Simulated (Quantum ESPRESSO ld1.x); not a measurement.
Results of a calculation; reference values are marked as such.
One sound ld1.x (Quantum ESPRESSO 7.5) input for neutral plutonium gives E = -29556.612 hartree in 39 iterations:

```
 &input
    zed=94.0,
    iswitch=1,
    rel=1,
    lsd=1,
    dft='PZ',
    config='[Rn] 5f6 7s2',
    verbosity='high',
    prefix='ld1',
    max_out_wfc=37,
    file_charge='ld1.rho',
 /
```

Changed or added lines, one case at a time, and what came of them:

- dft='SCAN': refused. The program stops in set_dft_from_name with "libxc needed for this functional": this build has no Libxc.
- config='[Rn] 5f6 7s2 8s1': refused. The program stops in el_config with "wrong main quantum number": the config string takes n from 1 to 7 alone.
- rel=2: refused. The program stops in ld1_readin with "local spin density and spin-orbit not allowed": spin polarisation goes with rel = 0 or 1 alone.
- config='[Rn] 5f6 7s2 1s1': refused. The program stops in occ_spin with "wrong occupations": the bracketed core already holds 1s.
- config='[Rn] 5f6 7s2 7d-1': harmless. A negative occupation marks a state as unused; the result equals that of the sound run.
- config='[Rn] 5f6 7s2 3f1': refused. The program stops in el_config with "main/angular quantum number mismatch": l must be smaller than n.
- rmax=1000.0: harmless. The energy moves by less than 1e-5 hartree against the default mesh (-29556.612 hartree).
